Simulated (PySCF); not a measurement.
# Computed structure and properties of Dy(ox)

System: Dy(ox) (singlet in the valence; each metal's 4f electrons, 10 of them, lie in its core potential, out of spins and levels); start: template (C2v). Method: PySCF 2.14.0, RKS PBE0, Dy lcecp-0-SVP with ECP56, O def2-SVP, C def2-SVP; non-relativistic Hamiltonian with scalar-relativistic core potentials where named; density fitting; no spin-orbit coupling.

Input of the relaxation:

```python
mol = gto.M(atom='''
Dy     0.00000     0.00000    -1.17859
O      1.33000    -0.00000     1.06421
O     -1.33000     0.00000     1.06421
C      0.78000    -0.00000     2.21421
C     -0.78000     0.00000     2.21421
O      1.35000    -0.00000     3.31421
O     -1.35000     0.00000     3.31421''',
    basis={'Dy': 'lcecp-0-SVP', 'O': 'def2-SVP', 'C': 'def2-SVP'},
    ecp={'Dy': 'lcecp-0-SVP'},
    charge=0, spin=0)
mf = dft.RKS(mol, xc='PBE0')
mf.grids.atom_grid = (50, 194)  # f atoms: unpruned, at least (60, 302)
mf = mf.density_fit()  # fitting sets: Dy AutoAux, O def2-universal-JKFIT, C def2-universal-JKFIT
mf.conv_tol = 1e-08; mf.max_cycle = 55
mf.kernel(dm0)  # dm0: converged density of the start geometry
# quasi-Newton relaxation in Cartesian coordinates to a largest gradient under 0.00045 Eh/bohr, steps kept in the point group
```

Run from Python with OMP_NUM_THREADS=2; the lines above give its settings. Where DIIS fails, smearing, a level shift and second-order steps follow.
It took 41 s on 2 threads of Intel(R) Xeon(R) Platinum 8375C CPU @ 2.90GHz (Ice Lake), on a shared host, from the converged density of the start.

Course of the relaxation:

| step | energy above end (eV) | largest force component within the symmetry (eV/Å) |
| --- | --- | --- |
| 0 | 1.7724 | 4.618 |
| 1 | 0.9618 | 4.313 |
| 2 | 0.1031 | 2.279 |
| 3 | 0.0171 | 1.122 |
| 4 | 0.0027 | 0.268 |
| 5 | 0.0002 | 0.075 |
| 6 | 0.0000 | 0.030 |
| 7 | 0.0000 | 0.006 |

Relaxed geometry (C2v):

```xyz
7

Dy    0.0000    0.0000   -0.7563
O     1.3105    0.0000    0.9743
O    -1.3105    0.0000    0.9743
C     0.7914    0.0000    2.1883
C    -0.7914    0.0000    2.1883
O     1.4068    0.0000    3.2189
O    -1.4068    0.0000    3.2189
```

```
    contact      Å
Dy1–O2 (ox)  2.171
```

On the finer grid (75, 302):

```json
{
 "HOMO": "not given (4f levels lie in the core)",
 "LUMO": "not given (4f levels lie in the core)",
 "Dipole about the centre of mass": "14.67 D",
 "Set of Mulliken populations of Dy1 outside the core potential": "s 2.18, p 6.08, d 0.66, f 0.03",
 "D3(BJ) dispersion energy (not in the energies)": "-0.157 eV"
}
```

```tsv
atom	Mulliken (e)	Löwdin (e)	spin (e)
Dy1	1.05	0.88	0.00
O2	-0.52	-0.32	0.00
O3	-0.52	-0.32	0.00
C4	0.22	0.03	0.00
C5	0.22	0.03	0.00
O6	-0.22	-0.15	0.00
O7	-0.22	-0.15	0.00
```

The 4f levels lie in the core potential and are missing. Their spin isn't counted.

On the grid (50, 194), as all that follows. Harmonic modes: a minimum; lowest 72 cm⁻¹ (negative: unstable), highest 1887 cm⁻¹, zero-point energy 0.714 eV.

Rigid scan of ox along the line from its metal:

(distance to the donors' midpoint (Å), energy (eV)): (1.43, 1.222), (1.53, 0.497), (1.63, 0.113), (1.73, 0.000), (1.83, 0.095), (1.93, 0.344), (2.03, 0.703), (2.18, 1.368)

One start shape was tried, so this needn't be the lowest isomer.

An lcecp potential fixes the number of 4f electrons, so in runs with it no electron can move into or out of that shell; real Dy(II) is rare or takes another configuration.
